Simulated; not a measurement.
The numbers below are computed, except where a source is named.
The rutherfordium ion Rf4+, configuration [Rn] 5f14. Level of theory: scalar-relativistic Kohn-Sham, HCTH/407, spin-polarised, spherical densities, finite nucleus; Fermi nuclear charge, rms radius 5.95 fm (estimated from 0.836 A^(1/3) + 0.57 fm) (a radial shooting solver on a logarithmic mesh with Libxc functionals).

Local quantities along the radius. ELF = 1/(1 + alpha^2) is the electron localisation function; alpha = (tau - tau_W)/tau_unif compares the Pauli kinetic energy density with that of the uniform gas (summed over spins). tau is taken from the large components.

r (bohr)     ELF    alpha
0.0007645  1.000  0.01616
0.0008829  1.000  0.01762
0.001028   1.000  0.01947
0.001197   1.000  0.02172
0.001393   0.999  0.02451
0.001622   0.999  0.02801
0.001888   0.999  0.03246
0.002198   0.999  0.03824
0.002559   0.998  0.04588
0.002955   0.997  0.05558
0.00344    0.995  0.06961
0.004005   0.992  0.08947
0.004662   0.986   0.1183
0.005427   0.975   0.1613
0.006318   0.951   0.2267
0.007355   0.903   0.3276
0.008563   0.811   0.4821
0.009889   0.675   0.6939
0.01151    0.509   0.9818
0.0134     0.384    1.267
0.0156     0.335    1.408
0.01816    0.369    1.309
0.02115    0.474    1.054
0.02462    0.609   0.8016
0.02866    0.711   0.6379
0.0331     0.750   0.5776
0.03853    0.723   0.6193
0.04485    0.613   0.7943
0.05222    0.450    1.105
0.06079    0.352    1.356
0.07077    0.393    1.242
0.08239    0.544   0.9161
0.09591    0.672   0.6980
0.1108     0.692   0.6666
0.129      0.579   0.8519
0.1501     0.386    1.261
0.1748     0.337    1.404
0.2035     0.494    1.012
0.2369     0.668   0.7045
0.2757     0.706   0.6457
0.321      0.590   0.8331
0.3707     0.373    1.296
0.4316     0.295    1.544
0.5024     0.470    1.062
0.5849     0.629   0.7681
0.6809     0.625   0.7751
0.7927     0.542   0.9190
0.9228     0.476    1.048
1.074      0.478    1.045
1.241      0.516   0.9686
1.444      0.533   0.9367
1.681      0.480    1.041
1.958      0.343    1.383
2.279      0.171    2.199
2.653      0.054    4.174
3.088      0.010    9.835
3.595      0.001    30.09
4.152      0.000    113.2
4.834      0.000    622.7

On this mesh the ELF has minima near r = 0.016, 0.061, 0.17, 0.43, 0.92 bohr, which separate the shells, and maxima near 0.033 (0.75), 0.11 (0.69), 0.28 (0.71), 0.58 (0.63), 1.4 (0.53).

Time and hardware: the run behind this took 0.5 s of wall time on one thread of Arm Neoverse N1. The host was shared with other jobs, which can slow a run.
